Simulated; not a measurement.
`CC(C)[NH][Sn]([Cl])([Cl])[Cl]` + `N#[C][GaH][F]` → `N#[C][Sn]([Cl])([Cl])[Cl]` + `CC(C)[NH][GaH][F]`  (redistribution)

Calculated with an electronic-structure code (gas phase, PBE0-D4/def2-TZVP geometries, no zero-point term in ΔE). CCSD(T)/CBS adds triple-zeta CCSD(T) − MP2 to the extrapolated MP2 energy (def2 sets, frozen cores). DFT in def2-TZVPP. B3LYP here is the variant with VWN-RPA as its local correlation; programs differ in this. def2 core potentials past Kr. For Ga, Sn outer-core shells are correlated without core-valence functions, which leaves a few kJ/mol of doubt a bond. Scalar relativity is left out up to krypton. Each species was taken in one conformer, which may not be the lowest.

```
             level  ΔE (kcal/mol)
             B3LYP           -0.3
SCS-MP2/def2-TZVPP            0.9
   CCSD/def2-TZVPP            0.6
CCSD(T)/def2-TZVPP            0.8
```

(1) What does CCSD(T)/CBS give? (Estimate.)

Largest T1 diagnostic among the species: 0.015.

Answers

(1) The program gave: +0.7 kcal/mol. The listed levels differ from it by -1.0, 0.2, -0.1, 0.1 kcal/mol.

The D4 term adds +1.3 kcal/mol with B3LYP and +0.8 kcal/mol with PBE0; it sums over pairs of atoms, weighted by their polarisabilities, and B3LYP, whose exchange is more repulsive, gets the larger term.

CCSD(T)/CBS has its own doubt, a few kJ/mol and more with outer-core shells, so smaller differences from it don't rank the levels.

Wall times of runs on species here (5 to 16 atoms): PBE0-D4/def2-TZVPP single point (4 runs), 1.6 to 12 s each on 2 to 4 threads, plus one NVIDIA H100 GPU for 2 of the runs; PBE0-D4/def2-TZVP vibrational analysis (3 runs), 45 s to 2.9 min each on 2 to 4 threads, plus one NVIDIA H100 GPU for one of the runs. They ran on AMD EPYC 7R13 or Arm Neoverse V1 (where recorded). Some hosts and some GPUs were shared, so the times are rough. The program was a development build.
